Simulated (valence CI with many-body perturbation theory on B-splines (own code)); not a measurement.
# Forbidden lines of Es LXVII

Computed by valence CI with perturbative core correlation (CI+MBPT): five valence electrons over a frozen Dirac-Fock core [Ar] 3d10, a basis of 11 s, 11 p, 10 d, 8 f, 5 g, 2 h functions for each j, with the one-electron correlation potential Σ1, the two-electron term Σ2, the three-electron term Σ3, Breit, model QED; selected CI, second order for the rest, scaled by the run's own slope (own B-spline code, finite nucleus).

No measured spectrum was set against this ion. As an estimate, large intervals hold to a few tenths of a per cent, small ones and those within an open d or f shell to about a per cent. Among the levels kept, up to 2100 cm⁻¹ of a level comes from second order outside the variational space, and about a tenth of that is noise between levels of different J, which matters for small intervals.

Lines 1 to 26 of 26 in falling wavelength, among levels below 11574 × 10³ cm⁻¹, chosen from the decays that carry over 1 % of a level's rate. Wavelengths and rates use the calculated energies. Electric multipoles are in the length gauge, E1 and E2 with the static RPA response of the core. Weak lines are less certain than strong ones. Lines between different terms over intervals too small for the method are left out, as are lines whose strength nearly cancels.

Levels are named by their leading jj configuration (3d3/2^4 stands for four electrons in 3d with j = 3/2), which in mixed levels can hold well under half, so a name can repeat and another be missing. Letters in brackets count levels of one name in rising energy.

```csv
λ vac (Å),Upper,Lower,Type,A (s⁻¹),Branch %
134.2,(4s^2 4p1/2 4p3/2 4d5/2) J=9/2,(4s^2 4p1/2 4p3/2 4d3/2) J=7/2,M1,4.55e+06,3.7
28.32,(4s^2 4p3/2^2 4d5/2) J=9/2,(4s^2 4p1/2 4p3/2 4d5/2) J=7/2 [b],M1,2.39e+08,2.0
28.09,(4s^2 4p1/2 4p3/2 4d5/2) J=7/2 [a],(4s^2 4p1/2^2 4d5/2) J=5/2,M1,4.82e+08,15.4
27.52,(4s^2 4p1/2 4p3/2 4d5/2) J=9/2,(4s^2 4p1/2^2 4d5/2) J=5/2,E2,6.32e+07,51.6
27.37,(4s^2 4p3/2^2 4d5/2) J=7/2,(4s^2 4p1/2 4p3/2 4d5/2) J=5/2 [a],M1,4.02e+08,3.1
27.32,(4s^2 4p3/2^2 4d5/2) J=5/2 [a],(4s^2 4p1/2 4p3/2 4d5/2) J=3/2 [b],M1,3.03e+08,5.3
27.27,(4s^2 4p1/2 4p3/2 4d3/2) J=1/2 [a],(4s^2 4p1/2^2 4d3/2) J=3/2,M1,5.28e+08,1.4
27.25,(4s^2 4p1/2 4p3/2^2) J=3/2,(4s^2 4p1/2^2 4p3/2) J=3/2,M1,8.33e+08,95.7
27.25,(4s^2 4p1/2 4p3/2^2) J=3/2,(4s^2 4p1/2^2 4p3/2) J=3/2,E2,3.51e+07,4.0
27.17,(4s^2 4p3/2^3) J=3/2,(4s^2 4p1/2 4p3/2^2) J=1/2,M1,2.08e+08,3.2
27.02,(4s^2 4p3/2^2 4d5/2) J=9/2,(4s^2 4p1/2 4p3/2 4d5/2) J=9/2,M1,3.46e+08,2.9
26.79,(4s^2 4p1/2 4p3/2^2) J=5/2,(4s^2 4p1/2^2 4p3/2) J=3/2,M1,1.40e+08,45.7
26.79,(4s^2 4p1/2 4p3/2^2) J=5/2,(4s^2 4p1/2^2 4p3/2) J=3/2,E2,1.27e+08,41.3
26.57,(4s^2 4p3/2^2 4d5/2) J=7/2,(4s^2 4p1/2 4p3/2 4d5/2) J=7/2 [a],M1,2.72e+08,2.1
26.56,(4s^2 4p3/2^3) J=3/2,(4s^2 4p1/2 4p3/2^2) J=5/2,M1,2.21e+08,3.4
26.56,(4s^2 4p3/2^3) J=3/2,(4s^2 4p1/2 4p3/2^2) J=5/2,E2,2.04e+08,3.2
26.49,(4s^2 4p3/2^2 4d5/2) J=9/2,(4s^2 4p1/2 4p3/2 4d5/2) J=7/2 [a],M1,2.66e+08,2.2
26.19,(4s^2 4p1/2 4p3/2^2) J=1/2,(4s^2 4p1/2^2 4p3/2) J=3/2,M1,4.49e+08,81.6
26.19,(4s^2 4p1/2 4p3/2^2) J=1/2,(4s^2 4p1/2^2 4p3/2) J=3/2,E2,1.01e+08,18.4
26.14,(4s^2 4p3/2^2 4d5/2) J=5/2 [a],(4s^2 4p1/2 4p3/2 4d5/2) J=5/2 [a],M1,6.04e+07,1.1
26.12,(4s^2 4p3/2^3) J=3/2,(4s^2 4p1/2 4p3/2^2) J=3/2,M1,8.95e+08,13.9
25.98,(4s^2 4p3/2^2 4d5/2) J=5/2 [a],(4s^2 4p1/2 4p3/2 4d5/2) J=3/2 [a],M1,7.52e+07,1.3
25.88,(4s^2 4p3/2^2 4d5/2) J=5/2 [a],(4s^2 4p1/2 4p3/2 4d5/2) J=9/2,E2,1.00e+08,1.7
25.40,(4s^2 4p3/2^2 4d5/2) J=5/2 [a],(4s^2 4p1/2 4p3/2 4d5/2) J=7/2 [a],M1,4.78e+08,8.4
14.11,(4s 4p1/2^2 4p3/2 4d3/2) J=7/2,(4s^2 4p1/2^2 4p3/2) J=3/2,E2,1.62e+09,1.2
14.07,(4s 4p1/2^2 4d3/2^2) J=5/2,(4s^2 4p1/2^2 4d3/2) J=3/2,E2,3.08e+09,1.4
```

The run behind this needed 7.2 min on one thread of Intel Xeon Platinum 8259CL (Skylake/Cascade Lake). The host was shared, so the time is rough.
